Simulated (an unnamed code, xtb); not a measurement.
**Relative energy of two structures of C3H2Sn**

We compare X, `C#C[CH]=[Sn]`, a singlet, with Y, a singlet given by its coordinates. Both are isolated molecules in the gas phase, relaxed with B3LYP-D3(BJ)/def2-SVP.

X (Å):

```yaml
atoms:
  - { symbol: C, position_ang: [1.3493, 1.5830, 2.1739] }
  - { symbol: C, position_ang: [1.8092, 1.5939, 1.0383] }
  - { symbol: C, position_ang: [2.3953, 1.5492, -0.2344] }
  - { symbol: Sn, position_ang: [4.0078, 0.3138, -0.4751] }
  - { symbol: H, position_ang: [0.9276, 1.5909, 3.1600] }
  - { symbol: H, position_ang: [1.9631, 2.1732, -1.0280] }
```

Y (Å):

| atom | x (Å) | y (Å) | z (Å) |
| --- | --- | --- | --- |
| C | 0.8005 | -1.5211 | 1.4862 |
| C | 0.0722 | 0.1955 | -0.4135 |
| C | 0.6108 | -0.5338 | 0.6788 |
| Sn | -0.7525 | -2.0777 | -0.1232 |
| H | -0.6371 | 1.0048 | -0.2024 |
| H | 0.7111 | 0.3775 | -1.2861 |

Close contacts (Å): C1–C3 1.29, C1–Sn4 2.30, C2–C3 1.42, C2–Sn4 2.44, C3–Sn4 2.21, C2–H5 1.10, C2–H6 1.10.

Which of the two would you expect CCSD(T)/def2-TZVP electronic energies to favour?

Structure Y; the calculation gives E(Y) − E(X) = −0.151 eV.

The same difference at several levels:

| level | geometry | E(Y) − E(X) (eV) | departure from the last row (eV) | job, with rough time for the two |
| --- | --- | --- | --- | --- |
| GFN2-xTB | GFN2-xTB | +0.342 | +0.494 | optimisation |
| HF/STO-3G | GFN2-xTB | −0.440 | −0.289 | single point, 1.2 s |
| r2SCAN-D4/def2-SVP | GFN2-xTB | −0.096 | +0.055 | single point, 4.5 s |
| B3LYP-D3(BJ)/def2-SVP | B3LYP-D3(BJ)/def2-SVP | +0.061 | +0.212 | optimisation, 48 s |
| HF/def2-TZVP | B3LYP-D3(BJ)/def2-SVP | −0.221 | −0.070 | part of the CCSD(T) run |
| MP2/def2-TZVP | B3LYP-D3(BJ)/def2-SVP | −0.211 | −0.059 | part of the CCSD(T) run |
| CCSD(T)/def2-TZVP | B3LYP-D3(BJ)/def2-SVP | −0.151 |  | single point, 2.6 min |

GFN2-xTB, B3LYP-D3(BJ)/def2-SVP put the two in the other order. The largest departure from CCSD(T)/def2-TZVP is that of GFN2-xTB, 0.494 eV.

With harmonic frequencies from B3LYP-D3(BJ)/def2-SVP (ideal gas, rigid rotor, one conformer each, 298.15 K, 1 atm): the zero-point term adds +0.029 eV; ΔH is −0.135 and ΔG −0.088 eV.

The correlated steps freeze 7 core orbitals; the filled d shell of Sn is correlated, in a basis made for valence electrons. Atoms past krypton carry core potentials in the def2 sets, other sets are all-electron and non-relativistic, and no spin–orbit term is included. Run with the unnamed code, xtb 6.7.1; the last row on 1 thread of Arm Neoverse V1 on a shared host.

Wall time of the runs with 6 atoms in the input: unnamed code (10 runs), 0.58 to 86 s each. They ran on one thread of Arm Neoverse V1. The machines were shared, so the times are rough. The unnamed code was a development build.
